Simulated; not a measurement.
# Cost against result

The pair of F⁻ (SMILES [F-], atom 1) and OCS (SMILES O=C=S, atoms 2–4), both closed shells, in one local arrangement (a lower one may exist), relaxed at PBE0-D4/def2-TZVPD:

F1  (0.918, -0.164, -2.573)
O2  (-0.749, 0.135, 2.087)
C3  (-0.351, 0.063, 0.985)
S4  (0.182, -0.033, -0.499)
(Å)

Interaction energies are counterpoise-corrected; the time is that of the whole pair.

Program: an electronic-structure code. Basis: as named in each row. Cores are frozen in the correlated methods. B3LYP uses VWN-RPA correlation. Extrapolation: Hartree–Fock as exp(−7.88 √X), correlation as X^−2.97.

Times are rough, for one single point on 2 threads of a shared host (Arm Neoverse V1).

The estimate by CCSD(T) at an estimated basis limit (MP2 extrapolated from triple and quadruple zeta, plus CCSD(T) − MP2 in triple zeta) is -80.4 kJ/mol.

| method | basis | time (s) | interaction energy (kJ/mol) | method less estimate |
| --- | --- | --- | --- | --- |
| HF | STO-3G | under 1 | 97.1 | 177.5 |
| SPW92 | def2-SVP | under 1 | -150.4 | -70.0 |
| PBE-D4 | STO-3G | under 1 | -50.3 | 30.1 |
| PBE-D4 | def2-SVP | under 1 | -125.4 | -45.1 |
| B3LYP-D4 | 6-31G | under 1 | -58.3 | 22.0 |
| PBE0-D4 | def2-SVP | under 1 | -109.3 | -28.9 |
| CCSD(T) | def2-SVP | under 1 | -59.2 | 21.2 |
| PBE-D4 | def2-TZVPPD | 1 | -95.2 | -14.8 |
| revPBE-D4 | def2-TZVPPD | 1 | -86.0 | -5.7 |
| BLYP-D4 | def2-TZVPPD | 2 | -84.7 | -4.4 |
| PBE0-D4 | def2-TZVPPD | 2 | -91.1 | -10.8 |
| B3LYP-D4 | def2-TZVPPD | 2 | -84.9 | -4.5 |
| HSE06-D4 | def2-TZVPPD | 2 | -91.6 | -11.2 |
| wB97M-V | def2-SVP | 3 | -91.9 | -11.5 |
| r2SCAN-D4 | def2-TZVPPD | 3 | -95.9 | -15.5 |
| B2PLYP | def2-TZVPPD | 4 | -77.4 | 3.0 |
| B97M-V | def2-TZVPPD | 6 | -86.0 | -5.6 |
| wB97X-V | def2-TZVPPD | 6 | -78.0 | 2.4 |
| wB97M-V | def2-TZVPPD | 6 | -82.0 | -1.6 |
| MP2 | def2-QZVPPD | 8 | -76.1 | 4.2 |
| CCSD(T) | def2-TZVPPD | 36 | -70.9 | 9.4 |

The T1 diagnostic stays at or below 0.023.
